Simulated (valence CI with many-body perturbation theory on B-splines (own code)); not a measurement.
# Level structure of Ts³⁶⁺

Method: valence CI with perturbative core correlation (CI+MBPT): three valence electrons over a frozen Dirac-Fock core [Xe] 4f14 5d10, a basis of 7 s, 7 p, 7 d, 7 f, 4 g, 2 h functions for each j, with the one-electron correlation potential Σ1, the two-electron term Σ2, the three-electron term Σ3, Breit, model QED; selected CI, second order for the rest, scaled by the run's own slope (own B-spline code, finite nucleus).

The last digits are not significant, and no measured levels were compared; by estimate large intervals hold to a few tenths of a per cent, small ones and those within an open d or f shell to about a per cent. Excitations out of the core, of the other parity, are not computed and may begin above about 180 eV (a cautious bound); beyond it only levels of the ground parity were kept, without lifetimes. The start configuration was taken from a lighter ion of the sequence.

Levels 136 to 147 of 147, with energies above the lowest level, (5f5/2^3) J=9/2. "Leading %" is the weight of the configuration and term that name the level; weights of strongly mixed levels are sums over their largest components and can fall short. In the jj column 3d3/2^4 stands for four electrons in 3d with j = 3/2.

```tsv
No.	Configuration	Term	J	E (eV)	Leading %	g	Second component	Leading jj
136	5f2 6p	2H°	11/2	238.73	47	1.138	38 % 5f2 6p 4G°	5f7/2^2 6p3/2 (97 %)
137	5f2 6p	2G°	9/2	238.93	42	1.153	36 % 5f2 6p 4F°	5f7/2^2 6p3/2 (97 %)
138	5f2 6p	2D°	5/2	239.54	40	1.072	34 % 5f2 6p 2F°	5f7/2^2 6p3/2 (99 %)
139	5f2 6p	4I°	15/2	239.65	59	1.143	40 % 5f2 6p 2K°	5f7/2^2 6p3/2 (90 %)
140	5f2 6p	2H°	11/2	239.76	43	1.147	42 % 5f2 6p 4G°	5f7/2^2 6p3/2 (97 %)
141	5f2 6p	2F°	7/2	240.18	50	1.149	18 % 5f2 6p 4D°	5f7/2^2 6p3/2 (99 %)
142	5f2 6p	2P°	1/2	241.93	67	0.929	20 % 5f2 6p 2S°	5f7/2^2 6p3/2 (96 %)
143	5f2 6p	2G°	9/2	242.57	48	1.068	28 % 5f2 6p 2H°	5f7/2^2 6p3/2 (95 %)
144	5f2 6p	2F°	7/2	243.04	49	1.226	35 % 5f2 6p 4D°	5f7/2^2 6p3/2 (99 %)
145	5f2 6p	2P°	3/2	243.64	48	1.220	20 % 5f2 6p 2D°	5f7/2^2 6p3/2 (96 %)
146	5f2 6p	2D°	5/2	244.68	54	1.225	23 % 5f2 6p 4P°	5f7/2^2 6p3/2 (98 %)
147	5f2 6p	2P°	3/2	250.13	73	1.317	8 % 5f2 6p 4P°	5f7/2^2 6p3/2 (96 %)
```

Where two levels of one J and parity lie close, their mixing, g and order are uncertain.

The calculation behind this took 1.7 min on one thread of Intel Xeon at 2.3 GHz. The host was shared with other jobs.
